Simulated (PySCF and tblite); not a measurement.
C5H4OS, numbered as in [O:1]=[CH:2][c:3]1[cH:4][cH:5][s:6][cH:7]1. Conformers came from 60 starts (ETKDG and KDG, MMFF94s, GFN2-xTB); geometries are GFN2-xTB. Weights use CAM-B3LYP-D3(BJ)/pcSseg-1 (IEF-PCM, chloroform) energies plus GFN2-xTB zero-point and thermal terms (modes under about 100 cm⁻¹ blended into free rotors). Symmetry numbers and mirror images are counted. Conformers within 3 kcal/mol (GFN2-xTB free energy) were kept, 7 at most. GIAO shieldings: CAM-B3LYP/pcSseg-1 (IEF-PCM, chloroform). Shifts are against TMS (¹H), TMS (¹³C) at the same level. Programs: PySCF with density fitting and tblite.

Torsions listed: O1–C2–C3–C4.

Two conformers hold nearly all the population. I: 0°; δ(C7) = 157.27 ppm. II: 180°; δ(C7) = 150.18 ppm. The average over the ensemble at 298.15 K is 155.82 ppm.

Question: What populations and free-energy difference follow from a two-state model?

Answer: p(I) = (155.82 − 150.18)/(157.27 − 150.18) = 0.80, so K = p(II)/p(I) = 0.26 and G(II) − G(I) = −RT ln K = 0.80 kcal/mol. The weights computed directly are 79.5 % and 20.5 %.

Run time: the calculation behind this (11 atoms in its input) took 70 s of wall time on one thread of Arm Neoverse V2. The host was shared, so the time is rough.
